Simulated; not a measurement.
A set of 12 reactions (ligand exchange), with CCSD(T)/CBS values in kJ/mol:

```
                                                                                 reaction      ΔE
                     `[NH]=[Ta]([NH2])([F])[Cl]` + H–F → `[NH]=[Ta]([NH2])([F])[F]` + HCl     1.3
                             `FB[SiH]1C[SiH2]1` + `CNCF` → `CN(BF)CF` + `C1[SiH2][SiH2]1`  -138.8
                                  `BC(=C=N)OC` + `OCC(F)(F)F` → `BOCC(F)(F)F` + `COC=C=N`   -71.1
                           `[OH][Ge]([F])([F])[SH]` + H–F → `[F][Ge]([F])([F])[SH]` + H₂O   -15.5
                      `[NH2][Ta](=[O])([F])[F]` + NH₃ → `[NH2][Ta]([NH2])(=[O])[F]` + H–F    75.7
`CC1=CC(C)=[O+][Al-]([CH3])([OH])[O]1` + H–F → `CC1=CC(C)=[O+][Al-]([OH])([F])[O]1` + CH₄  -200.2
                                 `F[SiH](S)[O][GaH2]` + H–F → `F[SiH](F)S` + `[OH][GaH2]`    -1.6
         `[Cl][SnH]([Cl])[GeH3]` + `O[SiH](O)F` → `O[SiH](F)[O][GeH3]` + `[Cl][SnH2][Cl]`    19.7
                              `[AlH2][SiH]1CBC1` + `CCN` → `CC[NH][AlH2]` + `B1C[SiH2]C1`   -94.4
       `[SiH3]C[SiH2]Cl` + `[CH3][Al]([F])[SH]` → `[CH3][Al]([F])[S][SiH3]` + `C[SiH2]Cl`   -58.4
        `C[Si](C)(C)[O][Sn]([F])([F])[F]` + H–F → `[F][Sn]([F])([F])[F]` + `C[Si](C)(C)O`    17.0
                                         `C[Si](N)(O)S` + H₂Se → `N[Si](O)(S)[SeH]` + CH₄   -72.0
```

Isolated molecules relaxed with PBE0-D4/def2-TZVP; ΔE leaves out vibrations. CBS: MP2 limit from def2 TZ/QZ plus the TZ coupled-cluster correction, frozen cores. This one scheme is used for every species. DFT in def2-TZVPP. B3LYP here is the variant with VWN-RPA as its local correlation; programs differ in this. def2 core potentials past Kr. For Ga, Ge, Se, Sn, Ta outer-core shells are correlated without core-valence functions, which leaves a few kJ/mol of doubt a bond. Scalar relativity is left out up to krypton. One conformer a species, not always the lowest. Close contacts that the SMILES don't draw, and that count in the energies: Ga···S 2.65 Å in `F[SiH](S)[O][GaH2]`.

Q: Give the mean, mean absolute and largest difference (level minus CCSD(T)/CBS, kJ/mol) for: PBE-D4, r2SCAN-D4, PBE0-D4, B3LYP-D4, B2PLYP, PBE, B3LYP, MP2/def2-TZVPP, SCS-MP2/def2-TZVPP, MP2/def2-QZVPP, SCS-MP2/def2-QZVPP, HF/CBS(def2), MP2/CBS(def2), CCSD/CBS(def2). (An estimate is asked.)

A: the program gave:
```csv
level,mean,mean absolute,largest
PBE-D4,4.1,9.2,17.5
r2SCAN-D4,-0.8,6.8,15.6
PBE0-D4,2.9,6.0,12.5
B3LYP-D4,-2.1,4.7,-11.2
B2PLYP,-4.1,6.5,-14.6
PBE,2.2,10.7,-22.2
B3LYP,-5.1,9.4,-23.2
MP2/def2-TZVPP,-0.5,3.5,-7.5
SCS-MP2/def2-TZVPP,-3.5,4.5,-14.6
MP2/def2-QZVPP,-0.4,3.7,9.4
SCS-MP2/def2-QZVPP,-3.5,4.3,-10.0
HF/CBS(def2),-13.0,17.4,-30.1
MP2/CBS(def2),0.3,4.8,11.2
CCSD/CBS(def2),-1.9,2.5,-5.0
```

The largest T1 diagnostic in the set is 0.020, for `[NH2][Ta](=[O])([F])[F]` (customary mark 0.02).

CCSD(T)/CBS is a level of theory with its own doubt, and the functionals carry their triple-zeta basis error, so these figures describe this set and don't rank the functionals.

Wall times of runs on species here (2 to 21 atoms): PBE-D4/def2-TZVPP single point (42 runs), 0.2 to 8 s each on 2 to 4 threads, plus one NVIDIA H100 GPU for 3 of the runs; B3LYP-D4/def2-TZVPP single point (42 runs), 0.25 to 15 s each on 2 to 4 threads, plus one NVIDIA H100 GPU for 3 of the runs; r2SCAN-D4/def2-TZVPP single point (42 runs), 0.45 to 13 s each on 2 to 4 threads, plus one NVIDIA H100 GPU for 3 of the runs; MP2/def2-QZVPP single point (34 runs), 5 to 54 s each on 2 to 4 threads, plus one NVIDIA H100 GPU for 4 of the runs; PBE0-D4/def2-TZVP relaxation (42 runs), 0.65 s to 2.7 min each on 2 to 4 threads, plus one NVIDIA H100 GPU for 4 of the runs; PBE0-D4/def2-TZVP vibrational analysis (38 runs), 0.8 s to 3.8 min each on 2 to 4 threads, plus one NVIDIA H100 GPU for one of the runs. They ran on various AMD EPYC, Arm Neoverse and Intel Xeon processors (where recorded). Some hosts and some GPUs were shared, so the times are rough. The program was a development build.
